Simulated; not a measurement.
Nb(OEt)4 (C₈H₂₀NbO₄), relaxed as a doublet with UKS r2SCAN-D4/def2-SVP, starting from the GFN2-xTB geometry. Force threshold 0.03 eV/Å.

In the def2 sets Nb takes a core potential; there is no spin–orbit coupling. The relaxation made no stability test and no search for a lower SCF solution. No other spin state of charge 0 was run.

Start:

```
atom   x (Å)   y (Å)   z (Å)
 Nb1   0.143   0.025  -0.204
  O2   1.300  -0.381   1.149
  C3   2.000  -0.101   2.303
  C4   1.306   1.015   3.092
  H5   2.074  -1.011   2.928
  H6   3.021   0.219   2.034
  H7   1.864   1.259   3.993
  H8   1.229   1.898   2.456
  H9   0.300   0.688   3.363
 O10  -1.359   0.488  -1.200
 C11  -2.599   0.028  -1.597
 C12  -3.486  -0.241  -0.376
 H13  -3.082   0.780  -2.246
 H14  -2.475  -0.910  -2.169
 H15  -4.453  -0.633  -0.679
 H16  -2.979  -0.966   0.268
 H17  -3.628   0.686   0.179
 O18  -0.190  -1.731  -0.567
 C19   0.011  -3.093  -0.586
 C20   1.118  -3.506   0.388
 H21  -0.933  -3.596  -0.311
 H22   0.278  -3.411  -1.610
 H23   1.293  -4.578   0.341
 H24   2.035  -2.973   0.129
 H25   0.830  -3.227   1.401
 O26   0.682   1.768  -0.225
 C27   0.803   3.007  -0.816
 C28   0.802   2.875  -2.342
 H29  -0.047   3.637  -0.502
 H30   1.739   3.491  -0.481
 H31   0.867   3.850  -2.817
 H32   1.653   2.263  -2.648
 H33  -0.119   2.377  -2.646
```

```json
{"step": "1", "energy (eV)": "-18344.0369", "largest force component (eV/Å)": "2.063", "SCF passes": "25"}
{"step": "2", "energy (eV)": "-18344.6210", "largest force component (eV/Å)": "0.350", "SCF passes": "28"}
{"step": "3", "energy (eV)": "-18344.6637", "largest force component (eV/Å)": "0.254", "SCF passes": "24"}
{"step": "4", "energy (eV)": "-18344.7080", "largest force component (eV/Å)": "0.140", "SCF passes": "27"}
{"step": "5", "energy (eV)": "-18344.7364", "largest force component (eV/Å)": "0.169", "SCF passes": "26"}
{"step": "6", "energy (eV)": "-18344.7628", "largest force component (eV/Å)": "0.212", "SCF passes": "22"}
{"step": "7", "energy (eV)": "-18344.7856", "largest force component (eV/Å)": "0.371", "SCF passes": "25"}
{"step": "8", "energy (eV)": "-18344.8094", "largest force component (eV/Å)": "0.333", "SCF passes": "22"}
{"step": "9", "energy (eV)": "-18344.8380", "largest force component (eV/Å)": "0.359", "SCF passes": "26"}
{"step": "10", "energy (eV)": "-18344.8552", "largest force component (eV/Å)": "0.416", "SCF passes": "25"}
{"step": "11", "energy (eV)": "-18344.8725", "largest force component (eV/Å)": "0.356", "SCF passes": "21"}
{"step": "12", "energy (eV)": "-18344.8957", "largest force component (eV/Å)": "0.290", "SCF passes": "25"}
{"step": "13", "energy (eV)": "-18344.9100", "largest force component (eV/Å)": "0.207", "SCF passes": "25"}
{"step": "14", "energy (eV)": "-18344.9184", "largest force component (eV/Å)": "0.182", "SCF passes": "21"}
{"step": "15", "energy (eV)": "-18344.9247", "largest force component (eV/Å)": "0.065", "SCF passes": "21"}
{"step": "16", "energy (eV)": "-18344.9286", "largest force component (eV/Å)": "0.065", "SCF passes": "21"}
{"step": "17", "energy (eV)": "-18344.9310", "largest force component (eV/Å)": "0.061", "SCF passes": "21"}
{"step": "18", "energy (eV)": "-18344.9323", "largest force component (eV/Å)": "0.042", "SCF passes": "21"}
{"step": "19", "energy (eV)": "-18344.9328", "largest force component (eV/Å)": "0.059", "SCF passes": "22"}
{"step": "20", "energy (eV)": "-18344.9335", "largest force component (eV/Å)": "0.024", "SCF passes": "22"}
{"step": "21", "energy (eV)": "-18344.9339", "largest force component (eV/Å)": "0.033", "SCF passes": "21"}
{"step": "22", "energy (eV)": "-18344.9341", "largest force component (eV/Å)": "0.026", "SCF passes": "23"}
{"step": "23", "energy (eV)": "-18344.9345", "largest force component (eV/Å)": "0.017", "SCF passes": "23"}
{"step": "24", "energy (eV)": "-18344.9346", "largest force component (eV/Å)": "0.010", "SCF passes": "22"}
```

Force components are those of the run's own axes.

End:

```xyz
33

Nb   -0.0693    0.4297   -0.3035
O     1.0456    0.3114    1.2424
C     1.1192   -0.2158    2.5387
C     0.1642    0.4849    3.4909
H     0.9047   -1.3039    2.5132
H     2.1604   -0.1025    2.8968
H     0.2537    0.0729    4.5086
H     0.3818    1.5638    3.5307
H    -0.8792    0.3594    3.1580
O    -1.9055    0.6343   -0.7922
C    -3.1489    0.0401   -0.5363
C    -3.4740   -0.0069    0.9478
H    -3.9241    0.6178   -1.0745
H    -3.1560   -0.9861   -0.9565
H    -4.4701   -0.4464    1.1165
H    -2.7351   -0.6212    1.4894
H    -3.4633    1.0063    1.3806
O    -0.0398   -1.4438   -0.6629
C     0.7002   -2.5161   -1.1798
C     1.7750   -2.9733   -0.2078
H     0.0031   -3.3477   -1.3983
H     1.1586   -2.2225   -2.1457
H     2.3512   -3.8125   -0.6297
H     2.4708   -2.1491    0.0175
H     1.3225   -3.3061    0.7399
O     0.5596    2.1061   -0.9366
C     1.4275    2.8049   -1.7851
C     1.4770    2.2027   -3.1789
H     1.0806    3.8541   -1.8378
H     2.4417    2.8246   -1.3389
H     2.1488    2.7825   -3.8315
H     1.8458    1.1644   -3.1427
H     0.4732    2.1941   -3.6323
```

By distances, no bond broke or formed. The bond that changes most is Nb1–O18, from 1.82 to 1.91 Å (atoms count from 1).

The force fell under the threshold at step 20, but the optimiser went on. No frequencies were taken in this run, so the end may be a saddle point.

It took 2.9 min on 2 threads of AMD EPYC 7R13 on a shared host and a share (18 GiB) of an NVIDIA H100 80GB HBM3, peak host memory 1 GiB.
